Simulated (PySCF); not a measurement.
B(F)2(OMe) (CH3BF2O), SMILES COB(F)F. Heavy atoms are numbered as in [B:1]([F:2])([F:3])[O:4][CH3:5]. Hydrogens are named by the atom that carries them.

Geometry optimised at B3LYP-D3(BJ)/def2-SVP. One conformer was computed; it need not be the lowest.

Calculation: r2SCAN/def2-TZVP (PySCF).

ESP charges are fitted to the potential on shells at 1.4 to 2.0 van der Waals radii. Atomic charges (e), one atom of each kind:

| atom | ESP fit | IAO | meta-Löwdin | Löwdin | Mulliken |
|---|---|---|---|---|---|
| B1 | 0.83 | 0.84 | 0.75 | -1.07 | 0.59 |
| F2 | -0.32 | -0.33 | -0.30 | 0.34 | -0.26 |
| O4 | -0.39 | -0.42 | -0.39 | 0.35 | -0.27 |
| C5 (CH3) | -0.16 | -0.20 | -0.12 | -0.28 | -0.14 |
| H on C5 | 0.12 | 0.16 | 0.13 | 0.11 | 0.12 |

Computed Mayer and Wiberg (Löwdin basis) orders of the bonds:
```csv
bond,Mayer,Wiberg
B1–F2,1.17,2.09
B1–F3,1.14,2.05
B1–O4,1.33,1.92
O4–C5,0.88,1.38
```
